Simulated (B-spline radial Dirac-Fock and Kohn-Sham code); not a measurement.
# Ionisation of each subshell: Fr⁸²⁺

System: Fr⁸²⁺, [He] 2s2 2p1; nuclear rms radius 5.6951 fm (A = 223).

These are calculated numbers from a radial atomic solver; the model is ΔSCF Dirac-Fock with Breit, self-energy and vacuum polarisation, finite nucleus, configuration average. No correlation. Energies are counted from the vacuum level.

All terms are in eV, carry their sign (relaxation lowers the binding energy) and add up to the binding energy; ⟨r⟩ is the mean radius of the orbital in the initial state.

```
 subshell  −ε (Koopmans)  relaxation    Breit  self-energy  vacuum polarisation  binding energy  ⟨r⟩ (bohr)
   K (1s)       112551.8      -10.10  -313.32      -276.56                63.70        112015.5       0.015
  L1 (2s)        27937.5       -0.84   -36.40       -47.19                10.31         27863.4       0.059
L2,3 (2p)        25547.3       -0.85   -34.04        -5.06                 0.29         25507.6       0.057
```

For the deepest level, K (1s), the Breit terms make up -0.280 % of the binding energy, QED -0.190 % and orbital relaxation -0.009 %.

Going to the tabulated ground configuration of the next ion removes an electron from L2,3 (2p), computed at 25507.6 eV. NIST lists 27590 ± 170 eV as the ionisation energy of this species (theoretical), +2082.38 eV from the computed value. Where a p, d or f shell is open in either ion the computed value averages over both j values and all terms, while the table refers to the lowest levels; that difference holds spin-orbit splitting (largest in heavy or highly charged ions), term energies where several electrons share open shells, and correlation, and it can reach 10 % or more.
